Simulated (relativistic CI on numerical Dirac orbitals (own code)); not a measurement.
Calculated at this level of theory: Dirac-Coulomb-Breit CI, KLI orbitals optimised for each configuration, model QED, unscaled Slater integrals (own radial code, finite nucleus).

CI space (outside the closed core [Ne]): 3s2.3p6.3d2, 3s2.3p5.3d3, 3s.3p6.3d3, 3s2.3p6.3d.4s, 3s2.3p6.3d.4p, 3s2.3p6.3d.4d, 3s2.3p5.3d2.4s, 3s2.3p6.3d.4f, 3s2.3p5.3d2.4p, 3s2.3p5.3d2.4d, 3s2.3p6.4s2, 3s.3p6.3d2.4s, 3s2.3p6.4s.4p, 3p6.3d3.4p, 3s.3p6.3d2.4p, 3s2.3p6.3d.5s, 3s2.3p6.3d.5d, 3s2.3p6.3d.5g, 3p6.3d4, 3p5.3d5, 3p5.3d4.4s, 3p6.3d3.4s, 3p5.3d3.4s2, 3s2.3p6.4s.4d, 3s2.3p5.4s2.4d, 3s2.3p6.4p2, 3s2.3p5.4s.4p2, 3s.3p6.3d.4s2, 3s.3p6.4s2.4p, 3s.3p6.4s2.4d. Double excitations out of closed p, d and f shells are left out; levels of such configurations are missing from the list, as are those of other unlisted configurations, and high levels can miss mixing partners. These lack a partner that the ground configuration has and come out too high: 3s2.3p5.3d2.4p, 3s2.3p5.3d2.4d.

At this charge energies of transitions that change n are usually good to better than 1 %, and those within a shell (Δn = 0) to a few per cent.

Outline of the computed level scheme of Pa LXXII. Lowest level of each configuration: 3s2.3p6.3d2 3F_2 at 0.000 eV; 3s2.3p5.3d3 3D°_2 at 360.773 eV.

Some strong electric-dipole decays among the lowest 45 levels: 3s2.3p5.3d3 3D°_1 → 3s2.3p6.3d2 3P_0 (3.0e+12 s⁻¹); 3s2.3p5.3d3 3F°_2 → 3s2.3p6.3d2 3F_2 (2.8e+12 s⁻¹); 3s2.3p5.3d3 3D°_1 → 3s2.3p6.3d2 3F_2 (2.6e+12 s⁻¹); 3s2.3p5.3d3 3G°_3 → 3s2.3p6.3d2 3F_2 (2.2e+12 s⁻¹); 3s2.3p5.3d3 3D°_3 → 3s2.3p6.3d2 3F_2 (9.6e+11 s⁻¹); 3s2.3p5.3d3 3D°_1 → 3s2.3p6.3d2 3F_2 (4.5e+11 s⁻¹); 3s2.3p5.3d3 3P°_2 → 3s2.3p6.3d2 3F_2 (3.3e+11 s⁻¹); 3s2.3p5.3d3 3D°_2 → 3s2.3p6.3d2 3P_1 (1.6e+11 s⁻¹).

LS names give the leading component of a level, which can be under half, so a name can repeat, a term be missing and a line seem to break the LS rules.

Timing: the run behind this took 3.6 s (wall time) on one thread of Intel Xeon Platinum 8375C (Ice Lake). The host was shared with other jobs, which can slow a run.
